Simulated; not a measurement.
The numbers below are computed, except where a source is named.
Task: The mean radii <r> (bohr) of the occupied orbitals of an atom or ion are listed with their occupations. Level of theory: scalar-relativistic Kohn-Sham, LB94 model potential, spin-polarised, spherical densities, finite nucleus; Fermi nuclear charge, rms radius of each element as measured or else 0.836 A^(1/3) + 0.57 fm (a radial shooting solver on a logarithmic mesh with Libxc functionals).

orbital  occ.      <r>
1s          2  0.01386
2s          2  0.05776
2p          6  0.05351
3s          2   0.1421
3p          6   0.1434

Name the element and its charge. Open shells, if any, are filled with parallel spins first.

Result: Z = 91, protactinium, charge +73: Pa73+ in [Ar]. The 1s radius gives Z: for a bare nucleus <r> = (2 gamma + 1)/(2Z) with gamma = sqrt(1 - (Z/c)^2), 0.01371 bohr for Z = 91, and screening makes it slightly larger (0.01386 here). The occupations add up to 18, and the charge is Z minus that.

The calculation behind this took 0.12 s of wall time on one thread (processor not recorded).
